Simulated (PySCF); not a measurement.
## Dipole response of At (astatine, neutral)

[Xe] 4f14 5d10 6s2 6p5, 2P determinant. All numbers are calculated (PySCF 2.14, a scalar-relativistic core potential, in def2-TZVPPD with the def2 core potential (60 electrons) (7s6p4d2f, 59 functions)). Coupled (time-dependent) response in atomic units; α is the mean over directions.

```tsv
method	mean α (bohr³)	α xx, yy, zz	C₆ (like pair)	S(−4)
UHF	38.27	34.15, 40.33, 40.33	468.8	282.5
PBE	41.83	36.99, 44.25, 44.25	519.7	367.3
PBE0	40.06	35.58, 42.30, 42.30	494.0	324.2
B3LYP	40.71	36.09, 43.02, 43.02	501.7	343.2
wB97X-V	39.30	35.06, 41.43, 41.43	482.6	307.9
```

S(−4) is the Cauchy moment in α(ω) = α(0) + S(−4) ω² + …

Reference α: 42 ± 4 bohr³ (recommended; Schwerdtfeger and Nagle, table of static dipole polarizabilities (2023 update)). Published C₆: 351.0 (Gould and Bucko (2016)).

Spin-orbit coupling is absent.

α(iu) at wB97X-V:

```json
{"u (hartree)": "0", "α(iu) (bohr³)": "39.30"}
{"u (hartree)": "0.0500", "α(iu) (bohr³)": "38.55"}
{"u (hartree)": "0.100", "α(iu) (bohr³)": "36.52"}
{"u (hartree)": "0.200", "α(iu) (bohr³)": "30.52"}
{"u (hartree)": "0.300", "α(iu) (bohr³)": "24.52"}
{"u (hartree)": "0.500", "α(iu) (bohr³)": "15.96"}
{"u (hartree)": "0.750", "α(iu) (bohr³)": "10.20"}
{"u (hartree)": "1.00", "α(iu) (bohr³)": "7.142"}
{"u (hartree)": "1.50", "α(iu) (bohr³)": "4.196"}
{"u (hartree)": "2.00", "α(iu) (bohr³)": "2.845"}
{"u (hartree)": "3.00", "α(iu) (bohr³)": "1.612"}
{"u (hartree)": "5.00", "α(iu) (bohr³)": "0.7426"}
```

The components differ because the open shell of this determinant is not spherical; for a pure term their mean is the scalar polarisability.

Energies and moments cover only the electrons outside the core potential. Spin-orbit coupling, absent here, splits the open shell strongly.
